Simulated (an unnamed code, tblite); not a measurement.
Cost and result up the ladder for the cluster Si₄C₄⁻ (8 atoms). Charge -1, multiplicity 2. Geometry: r2SCAN-D4/def2-SVPD.

```
atom   x (Å)   y (Å)   z (Å)
 Si1   0.063   1.810   0.809
 Si2  -0.753  -2.025   0.611
 Si3   1.733   2.437  -0.725
 Si4  -2.063   0.564   0.170
  C5   1.143  -0.577  -0.318
  C6  -2.186  -1.165   0.044
  C7   1.249   0.768  -0.286
  C8   0.814  -1.812  -0.305
```

The unnamed code on 4 threads of Arm Neoverse V2 on a shared host; xTB runs through tblite. Times are rough, summed over both states, and most runs start from the orbitals of an earlier one. PBE0-D4/def2-TZVPD serves as the yardstick here, not as an exact answer. The other state is a triplet.

The xTB rows come from tblite. The order of the spin states hangs on the level: the singlet lies 0.21 eV below the triplet at PBE-D4/def2-TZVPD, but 0.07 eV above it at PBE0-D4/def2-TZVPD. The singlet is doubtful at PBE0-D4/def2-TZVPD (restricted singlet with a triplet 0.07 eV lower at the same geometry). The structure comes from a short search, and lower isomers may exist.

Raw xTB energies of ions are shifted by several eV, and xTB has no spin-polarisation term.

```tsv
level	functions	vertical IE (eV)	difference from PBE0-D4/def2-TZVPD (eV)
PBE0-D4/def2-TZVPD	320	3.20	0.00
GFN1-xTB	52	6.88	3.68
PBE-D4/def2-TZVPD (with forces)	320	3.23	0.03
GFN2-xTB	52	4.51	1.31
```

**Question.** Estimate how long each takes.

**Answer.** PBE-D4/def2-TZVPD (with forces) 28 s; PBE0-D4/def2-TZVPD 3.3 min. On shared hardware such times vary by a factor of up to 3.

Wall time of the runs with 8 atoms in the input: PBE-D4/def2-TZVPD single point in the unnamed code (2 runs), 14 s each on 4 threads; PBE0-D4/def2-TZVPD single point in the unnamed code (2 runs), 93 s to 1.7 min each on 4 threads. They ran on Arm Neoverse V2. Each time covers all that its run computed. The machines were shared, and the unnamed code was a development build.
